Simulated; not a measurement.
Fe+, 25 electrons, occupied as [Ar] 3d6.5 4s0.5 (fractional occupations, a model configuration). Calculated with a radial shooting solver on a logarithmic mesh with Libxc functionals: non-relativistic Kohn-Sham, r2SCAN, spin-unpolarised, spherical densities, point nucleus; meta-GGA in the generalised Kohn-Sham scheme.

Local quantities along the radius. ELF = 1/(1 + alpha^2) is the electron localisation function; alpha = (tau - tau_W)/tau_unif compares the Pauli kinetic energy density with that of the uniform gas.

```
   r/bohr * ELF (the largest magnitude, 1, reaches the edge; | marks zero)
 0.002929 |                                                      *
 0.003355 |                                                      *
 0.003875 |                                                      *
 0.004439 |                                                      *
 0.005086 |                                                      *
 0.005874 |                                                      *
  0.00673 |                                                      *
  0.00771 |                                                      *
 0.008904 |                                                      *
   0.0102 |                                                      *
  0.01178 |                                                      *
   0.0135 |                                                      *
  0.01546 |                                                      *
  0.01786 |                                                      *
  0.02046 |                                                      *
  0.02344 |                                                      *
  0.02707 |                                                      *
  0.03102 |                                                     *
  0.03554 |                                                     *
  0.04104 |                                                   *
  0.04702 |                                                 *
  0.05387 |                                           *
  0.06221 |                                  *
  0.07127 |                        *
  0.08166 |                 *
  0.09431 |              *
    0.108 |                *
   0.1238 |                       *
    0.143 |                                *
   0.1638 |                                       *
   0.1891 |                                           *
   0.2167 |                                            *
   0.2483 |                                           *
   0.2867 |                                    *
   0.3285 |                      *
   0.3764 |           *
   0.4346 |        *
    0.498 |              *
   0.5705 |                           *
   0.6589 |                                      *
   0.7549 |                                         *
   0.8648 |                                          *
   0.9988 |                                       *
    1.144 |                                 *
    1.311 |                         *
    1.514 |                *
    1.735 |         *
    1.987 |      *
    2.295 |    *
    2.629 |    *
    3.037 |   *
    3.479 |   *
    3.986 |  *
    4.603 |  *
    5.274 | *
    6.042 |*
    6.978 *
    7.995 *
```

On this mesh the ELF has minima near r = 0.094, 0.43 bohr, which separate the shells, and maxima near 0.22 (0.83), 0.86 (0.77).

Time and hardware: the calculation behind this needed 0.11 s of wall time on one thread (processor not recorded).
